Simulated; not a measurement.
# Correcting a cheap level on Si-containing radicals

The atomisation energy (no zero-point term) in kJ/mol of 6 Si-containing radicals: x at MP2/def2-SVP, y at CCSD(T)/CBS estimate. Shapes, held fixed at every level: PBE0-D4/def2-TZVP. Flexible molecules stand in one conformer, not always the lowest. Programs: an electronic-structure code.

```
                          molecule  x (kJ/mol)  y (kJ/mol)
                     Si(OH)2(SiH3)        2775        3021
                    SiH(OH)2(SiH2)        2796        3034
                     SiH(CH3)(OH)O        3086        3304
Si3H7O (SMILES [SiH3]O[SiH][SiH3])        3129           ?
                    B(SiH2)(SiH3)2        3221        3460
    C2H6FSi (SMILES [CH2]C[SiH2]F)        3479        3658
```

Problem. Fit y = c + s·x to the known rows and predict y for Si3H7O.

Solution. 
1. Means of the 5 rows: x = 3071.40, y = 3295.4.
2. Σ(Δx)² = 352429, Σ(Δx·Δy) = 325867, so the slope is 325867/352429 = 0.92463.
3. Intercept: 3295.4 − (0.92463) × 3071.40 = 455.5. The largest residual of the fit is 26.
4. Si3H7O: 455.5 + 0.92463 × 3129 = 3349 kJ/mol.

CCSD(T)/CBS estimate gives 3408 kJ/mol, so the prediction is off by -59 kJ/mol, more than the largest residual. Uncorrected, MP2/def2-SVP misses Si3H7O by -279 kJ/mol, and the other rows by 224 on average. The line removes about 80 % of this miss. Left out in turn, the other rows are missed by 19 kJ/mol on average, so the withheld one doesn't follow the line. Open shells run unrestricted. The CBS estimate extrapolates MP2 from def2-TZVPP and def2-QZVPP and adds CCSD(T) − MP2 in the triple-zeta set, cores frozen.

Timing: 18 timed runs behind this (inputs of 9 to 12 atoms) needed 5.5 s to 14 min of wall time each (median 24 s), on 2 to 4 threads of various AMD EPYC and Arm Neoverse processors (where recorded), plus one NVIDIA H100 GPU for 2 of the runs. Some hosts and some GPUs were shared with other jobs. The program was a development build.
